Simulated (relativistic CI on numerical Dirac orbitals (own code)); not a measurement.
## Electric-dipole lines of Og XCV

These numbers are calculated, not measured: Dirac-Coulomb-Breit CI, separate exchange-only KLI orbitals for each configuration, model QED (radiative potential, 1s self-energy scaled to tabulated hydrogen-like ionisation energies up to Z = 110 and extrapolated), unscaled Slater integrals (own radial code, finite nucleus).

CI space (outside the closed core [Ne]): 3s2 3p6 3d6, 3s2 3p5 3d7, 3s2 3p4 3d8, 3s 3p6 3d7, 3p6 3d8, 3s2 3p6 3d5 4s, 3s 3p5 3d8, 3s2 3p6 3d5 4p, 3s2 3p6 3d5 4d, 3s2 3p4 3d7 4s, 3s2 3p5 3d6 4s, 3s2 3p6 3d4 4s2, 3s2 3p6 3d5 4f, 3s2 3p4 3d7 4p, 3s2 3p6 3d4 4s 4p, 3s2 3p5 3d6 4p, 3s2 3p4 3d7 4d, 3s2 3p5 3d5 4s2, 3s2 3p6 3d4 4p2, 3s2 3p5 3d6 4d, 3p6 3d7 4s, 3p6 3d7 4p. Levels of other configurations are missing.

```csv
λ vac (nm),Lower,Upper,A (s⁻¹),log gf,S velocity/length
0.21102,3s2 3p6 3d6 3F_4 [1],3s2 3p5 3d6 4s 3D°_3 [264],1.89e+14,-0.05,0.95
0.21239,3s2 3p6 3d6 3F_4 [1],3s2 3p5 3d6 4s 3F°_4 [248],1.54e+14,-0.03,0.95
0.21373,3s2 3p6 3d6 3F_4 [1],3s2 3p5 3d6 4s 3F°_4 [224],2.06e+14,0.10,0.95
0.21407,3s2 3p6 3d6 3P_2 [2],3s2 3p5 3d6 4s 3D°_3 [231],2.64e+14,0.10,0.95
0.21410,3s2 3p6 3d6 3H_6 [6],3s2 3p5 3d6 4s 3I°_7 [370],2.18e+14,0.35,0.96
0.21411,3s2 3p6 3d6 3F_4 [1],3s2 3p5 3d6 4s 5F°_5 [215],1.43e+14,0.04,0.96
0.21431,3s2 3p6 3d6 5D_4 [4],3s2 3p5 3d6 4s 5F°_5 [357],1.92e+14,0.16,0.96
0.21443,3s2 3p6 3d6 3F_4 [1],3s2 3p5 3d6 4s 3G°_5 [214],2.00e+14,0.18,0.95
0.27271,3s2 3p6 3d6 1I_6 [25],3s2 3p5 3d7 3G°_5 [222],3.10e+14,0.58,0.93
0.27413,3s2 3p5 3d7 3I°_7 [47],3s2 3p4 3d8 3H_6 [360],4.29e+14,0.80,0.95
0.27434,3s2 3p6 3d6 3H_6 [6],3s2 3p5 3d7 3G°_5 [156],3.02e+14,0.57,0.94
0.27452,3s2 3p6 3d6 3G_5 [7],3s2 3p5 3d7 3G°_5 [156],1.39e+14,0.24,0.97
0.27480,3s2 3p6 3d6 5D_4 [4],3s2 3p5 3d7 3F°_4 [155],1.53e+14,0.19,0.96
0.27482,3s2 3p6 3d6 1G_4 [12],3s2 3p5 3d7 3F°_3 [162],2.90e+14,0.36,0.95
0.28622,3s2 3p5 3d7 5G°_6 [16],3s 3p6 3d7 5F_5 [197],3.29e+14,0.65,0.98
0.93083,3s2 3p6 3d6 3F_4 [1],3s2 3p5 3d7 3D°_3 [37],1.83e+13,0.22,0.84
0.93237,3s2 3p6 3d6 3H_6 [6],3s2 3p5 3d7 3G°_5 [69],1.65e+13,0.37,0.82
0.93309,3s2 3p6 3d6 3G_5 [7],3s2 3p5 3d7 3F°_4 [70],1.60e+13,0.27,0.82
0.94838,3s2 3p6 3d6 3F_4 [1],3s2 3p5 3d7 3F°_4 [34],1.51e+13,0.26,0.92
0.96624,3s2 3p6 3d6 3H_6 [6],3s2 3p5 3d7 3H°_6 [59],9.17e+12,0.22,0.87
```

Terms are leading LS components. Brackets give the number of a level in order of energy, since labels repeat. The list gives strong lines, with weight on those to low levels, among the lowest 400 of 9976 levels, so that lines to higher ones, which can be the strongest, are missing. Levels whose partners in the same complex of configurations lie outside the list can be far off, and so can their lines. Rates are taken at the computed energies, electric ones in the length gauge. A velocity-to-length ratio far from 1 marks an uncertain rate.

At this charge energies of transitions that change n are usually good to better than 1 %, and those within a shell (Δn = 0) to a few per cent.

LS names give the leading component of a level, which can be under half, so a name can repeat, a term be missing and a line seem to break the LS rules.

Cost: the calculation behind this took 17 s of wall time on one thread (processor not recorded).
